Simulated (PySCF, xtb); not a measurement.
Al(Me)(OH)2(OH2) (CH7AlO3), SMILES O.[CH3][Al]([OH])[OH] (of its parts, which are bonded in the computed structure), neutral, multiplicity 1. Other conformers were not sampled.

Harmonic wavenumbers (cm⁻¹) from GFN2-xTB (xtb) at its own minimum, in rising order: 83, 96, 128, 142, 160, 192, 226, 259, 285, 332, 360, 369, 394, 413, 571, 611, 629, 775, 881, 1341, 1430, 1490, 1497, 2970, 2984, 2995, 3531, 3585, 3816, 3824.

Q: What does PBE-D3(BJ)/def2-SVP in PySCF 2.14.0 give at its own minimum? (An estimate is asked for; the answer gives what the named calculation found.)

A: 73, 77, 127, 159, 185, 214, 252, 290, 401, 457, 555, 585, 601, 645, 662, 672, 748, 813, 894, 1169, 1382, 1383, 1581, 2964, 3056, 3064, 3316, 3630, 3822, 3830. Paired by order, the mean absolute difference is 80 cm⁻¹ and the zero-point energies are 52.0 and 53.8 kcal/mol.
